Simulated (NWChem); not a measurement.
System: AlH3O2F2; SMILES of its parts O.[F][Al]([OH])[F]

NWChem printed, in part:

```
             Northwest Computational Chemistry Package (NWChem) 7.3.0
             --------------------------------------------------------

                             Geometry "geometry" -> ""
                             -------------------------

 Output coordinates in angstroms (scale by  1.889725989 to convert to a.u.)

  No.       Tag          Charge          X              Y              Z
 ---- ---------------- ---------- -------------- -------------- --------------
    1 Al                  13.0000     0.02227800    -0.25719300     0.14580600
    2 F                    9.0000     0.99396300     1.07313700     0.46429000
    3 F                    9.0000    -1.50806900    -0.23226300     0.82596000
    4 O                    8.0000     0.71805600    -1.77719100    -0.13379500
    5 H                    1.0000     1.65737600    -1.95395800    -0.17127000
    6 O                    8.0000    -0.64425300     0.52051800    -1.53700700
    7 H                    1.0000    -1.60082000     0.62709700    -1.41681200
    8 H                    1.0000    -0.26639600     1.41185500    -1.58990000

 Effective nuclear repulsion energy (a.u.)     251.2701181091

                              NWChem Property Module
                              ----------------------

                                 NWChem DFT Module
                                 -----------------

 Summary of "ao basis" -> "ao basis" (spherical)
 ------------------------------------------------------------------------------
       Tag                 Description            Shells   Functions and Types
 ---------------- ------------------------------  ------  ---------------------
 Al                        def2-svpd                10       24   5s3p2d
 F                         def2-svpd                 9       23   4s3p2d
 O                         def2-svpd                 9       23   4s3p2d
 H                         def2-svpd                 4        8   2s2p

            General Information
            -------------------
          SCF calculation type: DFT
          Wavefunction type:  closed shell.
          No. of atoms     :     8
          No. of electrons :    50
           Alpha electrons :    25
            Beta electrons :    25
          Charge           :     0
          Spin multiplicity:     1
          Use of symmetry is: off; symmetry adaption is: off
          Maximum number of iterations: 150
          AO basis - number of functions:   140
                     number of shells:    58
          Convergence on energy requested:  1.00D-06
          Convergence on density requested:  1.00D-05
          Convergence on gradient requested:  5.00D-04

              XC Information
              --------------
                         B3LYP Method XC Potential
                     Hartree-Fock (Exact) Exchange  0.200
                        Slater Exchange Functional  0.800 local
                    Becke 1988 Exchange Functional  0.720 non-local
              Lee-Yang-Parr Correlation Functional  0.810
                  VWN I RPA Correlation Functional  0.190 local

             Grid Information
             ----------------
          Grid used for XC integration:  medium
          Radial quadrature: Mura-Knowles
          Angular quadrature: Lebedev.
          Tag              B.-S. Rad. Rad. Pts. Rad. Cut. Ang. Pts.
          ---              ---------- --------- --------- ---------
          Al                  1.25       88          10.0       590
          F                   0.50       49          11.0       434
          O                   0.60       49          11.0       434
          H                   0.35       45          12.0       434
          Grid pruning is: on
          Number of quadrature shells:   419
          Spatial weights used:  Erf1

      Superposition of Atomic Density Guess
      -------------------------------------

 Sum of atomic energies:        -591.27253253

      Non-variational initial energy
      ------------------------------

 Total energy =    -592.125084
 1-e energy   =   -1321.352760
 2-e energy   =     477.957558
 HOMO         =      -0.521507
 LUMO         =      -0.040328

   convergence    iter        energy       DeltaE   RMS-Dens  Diis-err
 ---------------- ----- ----------------- --------- --------- ---------
 d= 0,ls=0.0,diis     1   -594.1766467796 -8.45D+02  2.07D-02  1.39D+00
 d= 0,ls=0.0,diis     2   -594.0350146912  1.42D-01  8.75D-03  3.41D+00
 d= 0,ls=0.0,diis     3   -594.3240207638 -2.89D-01  1.07D-03  1.92D-02
 d= 0,ls=0.0,diis     4   -594.3250825356 -1.06D-03  4.40D-04  7.24D-03
 d= 0,ls=0.0,diis     5   -594.3256789814 -5.96D-04  1.08D-04  6.38D-04
  Resetting Diis
 d= 0,ls=0.0,diis     6   -594.3257338896 -5.49D-05  2.33D-05  1.53D-05
 d= 0,ls=0.0,diis     7   -594.3257351383 -1.25D-06  1.32D-05  1.53D-06
 d= 0,ls=0.0,diis     8   -594.3257349157  2.23D-07  8.58D-06  4.08D-06

         Total DFT energy =     -594.325734915693
      One electron energy =    -1326.264655617671
           Coulomb energy =      538.716183740300
    Exchange-Corr. energy =      -58.047381147436
 Nuclear repulsion energy =      251.270118109114

 Numeric. integr. density =       50.000002109939

                       DFT Final Molecular Orbital Analysis
                       ------------------------------------

[...]

 DFT Linear Response polarizability / au
 Frequency  =       0.0773000 / au
 Wavelength =     589.4353558 / nm
              X              Y              Z
 -----------------------------------------------
 X      34.3599248     -1.1907034      0.4818042
 Y      -1.1907026     35.3862908     -0.9530728
 Z       0.4818074     -0.9530776     33.1117756
 -----------------------------------------------
 Eigenvalues =      33.5925696     36.5022242     32.7631974
 Isotropic   =      34.2859971
 Anisotropic =       3.4010490
 -----------------------------------------------

 Magnetic Dipole Response Matrix (nonzero elements):
```

Level: B3LYP/def2-SVPD. Geometry: optimised at PBE0/def2-SVP.

Question: Reconstruct the input file.

Answer: Several could match; the one computed here: the input that was run:
```
start job
memory heap 200 mb stack 900 mb global 1100 mb
geometry units angstroms noautosym nocenter noautoz
  Al     0.022278    -0.257193     0.145806
  F      0.993963     1.073137     0.464290
  F     -1.508069    -0.232263     0.825960
  O      0.718056    -1.777191    -0.133795
  H      1.657376    -1.953958    -0.171270
  O     -0.644253     0.520518    -1.537007
  H     -1.600820     0.627097    -1.416812
  H     -0.266396     1.411855    -1.589900
end
basis spherical
  Al library def2-svpd
  F library def2-svpd
  O library def2-svpd
  H library def2-svpd
end
dft
  xc b3lyp
  iterations 150
end
property
  response 1 0.0773
end
task dft property
```
